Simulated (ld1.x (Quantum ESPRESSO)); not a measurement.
## Building the TM potential for technetium (PBE, fully relativistic).

* Element: technetium (Tc)
* Generator: ld1.x (Quantum ESPRESSO) 7.5
* Type: norm-conserving Troullier–Martins (Kleinman–Bylander form)
* Functional: PBE
* Relativity: fully relativistic
* Frozen core: [Ar] 3d10
* Valence charge: 15
* Reference configuration: 4s2 4p6 4d5 5s2 5p0
* Partial waves: 4p (bound): rc 1.60 bohr; 4d (bound): rc 2.20 bohr; 4f channel at 0.05 Ry: rc 2.25 bohr; 4s (bound): rc 1.25 bohr
* Local potential: the s channel
* Core correction: none

Open shells are filled in proportion to 2j + 1 (rel_dist='average').

Occupied shells without a wave of their own: 5s. They enter only through the test configuration that unscreens the potential.

Problem. What does a ghost test show?

Solution. No extra level below or beside the all-electron valence levels (p1/2, p3/2, d3/2, d5/2, f5/2, f7/2, s tested).

Problem. Tests: 4s2 4p6 4d5 5s1 5p0; 4s2 4p6 4d5 5s0 5p0; 4s2 4p6 4d4 5s0 5p0; 4s2 4p6 4d5 5s0 5p2; 4s1 4p6 4d5 5s2 5p0; 4s2 4p6 4d5.5 5s1.5 5p0; 4s2 4p6 4d4 5s2 5p0. Which has the largest error in its energy relative to the reference configuration, and how large is it?

Solution. 4s2 4p6 4d4 5s0 5p0, with -702 meV (all-electron minus pseudo) on +51.71 eV.

Time and hardware: the calculation behind this needed 3 s on one thread (processor not recorded).
